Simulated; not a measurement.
The numbers below are computed, except where a source is named.
Bk60+, 37 electrons, occupied as [Kr] 4d1.

Code: a radial shooting solver on a logarithmic mesh with Libxc functionals. Model: scalar-relativistic Kohn-Sham, exchange-only LDA, spin-polarised, spherical densities, point nucleus; open shells are filled with parallel spins first (spin-orbit coupling, left out, can overturn this in heavy ions).

Energy parts (eV):
| part | energy |
|---|---|
| total | -792487.10 |
| kinetic | 972933.76 |
| electron-nucleus | -1893419.86 |
| Hartree | 137660.94 |
| exchange | -9661.94 |

Orbitals (lengths in bohr, moments of r in powers of bohr; r(max) is where P^2 peaks):
orbital,occ.,eigenvalue (eV),r(max),<1/r>
1s up,1,-135789.1,0.007341,136.0
1s down,1,-135789.1,0.007341,136.0
2s up,1,-28749.26,0.04437,32.09
2s down,1,-28747.55,0.04437,32.09
2p up,3,-24039.09,0.03856,25.87
2p down,3,-24037.56,0.03856,25.88
3s up,1,-9848.256,0.1253,11.92
3s down,1,-9847.014,0.1253,11.92
3p up,3,-8545.056,0.1292,10.20
3p down,3,-8543.693,0.1292,10.20
3d up,5,-7550.896,0.1054,9.402
3d down,5,-7549.221,0.1054,9.402
4s up,1,-4672.745,0.2658,5.743
4s down,1,-4668.105,0.2657,5.743
4p up,3,-4192.567,0.2813,5.098
4p down,3,-4187.977,0.2813,5.097
4d up,1,-3797.246,0.2756,4.737
4d down,0,-3792.643,0.2755,4.736

The highest occupied level is 4d up at -3797.2 eV. Summed over all electrons, <r^2> = 1.190 bohr^2, which gives a Langevin (diamagnetic) susceptibility term of -0.943 x 10^-6 cm^3/mol.

The calculation behind this took 0.19 s of wall time on one thread (processor not recorded).
